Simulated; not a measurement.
Ds VI, configuration [Hg] 5f14 6p5 6d6 (not the ground configuration). Method: non-relativistic Kohn-Sham, PBE, spin-polarised, spherical densities, point nucleus; open shells are filled with parallel spins first (spin-orbit coupling, left out, can overturn this in heavy ions); relativity is left out, which matters for an element this heavy; computed with a radial shooting solver on a logarithmic mesh with Libxc functionals.

Normalised radial functions P(r) = r R(r), r in bohr:

r,6s down
0.0007106,0.0340
0.0009554,0.0445
0.001285,0.0576
0.001727,0.0736
0.002322,0.0922
0.003122,0.1125
0.004197,0.1321
0.005643,0.1463
0.007587,0.1477
0.0102,0.1261
0.01371,0.0709
0.01844,-0.0219
0.02459,-0.1340
0.03306,-0.2256
0.04445,-0.2171
0.05976,-0.0514
0.08035,0.2097
0.108,0.3296
0.1452,0.0810
0.1953,-0.3558
0.2625,-0.3763
0.353,0.2226
0.4746,0.6434
0.6381,0.1243
0.851,-0.7828
1.144,-1.1307
1.538,-0.7670
2.068,-0.2892
2.781,-0.0581
3.738,-0.0053
5.026,-0.0002

6s down: eigenvalue -127.31 eV, 5 radial nodes at r = 0.0173, 0.0635, 0.153, 0.322, 0.664 bohr, <r> = 1.19 bohr, 90 % of the charge inside 1.67 bohr.

The calculation behind this took 0.31 s (wall time) on one thread (processor not recorded).
